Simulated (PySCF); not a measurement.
**Cf⁶³⁺: fine-structure interval**

Cf⁶³⁺ [Ar] 3d10 4s2 4p5 [4p1/2^2 4p3/2^3, M_J = 3/2] → Cf⁶³⁺ [Ar] 3d10 4s2 4p5 [4p1/2^1 4p3/2^4, M_J = 1/2], as a difference of total energies. Calculation: PySCF 2.14, in an even-tempered Gaussian basis (15 s from 12 bohr⁻², ratio 2.8; 14 p from 15 bohr⁻², ratio 2.8; 8 d from 27 bohr⁻², ratio 2.8; 4 f from 66 bohr⁻², ratio 3); the two-component X2C-1e Hamiltonian. Correlated levels: [Ne] frozen; the 70 highest virtual spinors dropped. "Screened" scales the spin-orbit matrix elements by Boettger's factors to mimic the two-electron term; Breit and QED terms are absent.

```json
{"method": "GHF (screened spin-orbit)", "fine-structure interval (cm⁻¹)": "3460800"}
{"method": "GMP2 (screened spin-orbit)", "fine-structure interval (cm⁻¹)": "3459100"}
{"method": "GHF (bare spin-orbit)", "fine-structure interval (cm⁻¹)": "3550900"}
```
